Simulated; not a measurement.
Reactions of BGeH$_{5}$O, SMILES `[BH2][GeH2][OH]`.

Program: an electronic-structure code. Geometries: PBE0-D4/def2-TZVP. ΔE: electronic, gas phase. CBS: MP2 limit from def2 TZ/QZ plus the TZ coupled-cluster correction, frozen cores. This one scheme is used for every species, atoms too. Open shells (•) are unrestricted, without spin–orbit coupling. Spin–orbit coupling would lower the free atoms: a little for B, O; clearly for Ge. For Ge, Se outer-core shells are correlated without core-valence functions, so the limit isn't a true one: a few kJ/mol of doubt a bond, and 10 to 20 or more in all where bonds break to atoms. Scalar relativity is left out up to krypton. One conformer a species, not always the lowest.

```
                                                         reaction  CCSD/CBS(def2) (kJ/mol)  MP2/CBS(def2) (kJ/mol)
                         `[BH2][GeH2][OH]` → B• + Ge• + 5 H• + O•                     2430                    2473
          `[BH2][GeH2][OH]` + `CBBN` → `[BH2][GeH2][BH]N` + `CBO`                     -154                    -159
        `[BH2][GeH2][OH]` + `CC(N)=O` → `BNC(C)=O` + `[OH][GeH3]`                     -127                    -131
                                `[BH2][GeH2][OH]` → `O[BH][GeH3]`                     -122                    -123
                              `[BH2][GeH2][OH]` → `[GeH2]` + `BO`                       32                      48
`[BH2][GeH2][OH]` + `C[SiH](N)Cl` → `BN[SiH](C)Cl` + `[OH][GeH3]`                     -142                    -149
     `[BH2][GeH2][OH]` + `C[SiH2]O` → `C[SiH](O)[GeH2][OH]` + BH₃                       -9                     -13
    `[BH2][GeH2][OH]` + `CN[SiH3]` → `BN(C)[SiH3]` + `[OH][GeH3]`                     -155                    -164
               `[BH2][GeH2][OH]` + H₂Se → `B[SeH]` + `[OH][GeH3]`                     -101                    -111
                 `[BH2][GeH2][OH]` + H–F → `[BH2][GeH2][F]` + H₂O                      -35                     -31
```

(1) Give the CCSD(T)/CBS values in the same order. (Estimate.)

Largest T1 diagnostic: 0.015, for `BNC(C)=O`.

Results:

(1) The program gave: 2458, -157, -128, -124, 35, -144, -11, -159, -105, -33 kJ/mol.

Wall times of runs on species here (2 to 13 atoms): PBE0-D4/def2-TZVP relaxation (22 runs), 0.76 to 63 s each on 2 to 4 threads, plus one NVIDIA H100 GPU for 2 of the runs; PBE0-D4/def2-TZVP vibrational analysis (19 runs), 0.8 s to 3.8 min each on 2 to 4 threads, plus one NVIDIA H100 GPU for one of the runs. They ran on various AMD EPYC, Arm Neoverse and Intel Xeon processors (where recorded). Some hosts and some GPUs were shared, and the program was a development build.
